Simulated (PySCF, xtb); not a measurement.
B(H)(NHMe)(OMe) (C2H8BNO), SMILES CNBOC. One conformer was computed; it need not be the lowest.

Harmonic wavenumbers (cm⁻¹) from GFN2-xTB (xtb) at its own minimum, in rising order: 124, 141, 167, 183, 309, 326, 549, 590, 797, 924, 981, 1092, 1111, 1115, 1128, 1155, 1211, 1273, 1409, 1414, 1456, 1485, 1486, 1489, 1503, 2637, 2910, 2921, 2924, 2947, 2982, 3041, 3446.

Question: What does PBE0-D3(BJ)/def2-SVP in PySCF give at its own minimum? (The exact figures need the calculation; the answer reports its results.)

Answer: 121, 156, 173, 192, 305, 333, 569, 624, 892, 975, 1009, 1148, 1154, 1168, 1178, 1195, 1279, 1341, 1446, 1465, 1467, 1476, 1479, 1489, 1586, 2615, 3005, 3027, 3079, 3094, 3144, 3164, 3641. Paired by order, the mean absolute difference is 56 cm⁻¹ and the zero-point energies are 67.5 and 70.0 kcal/mol.
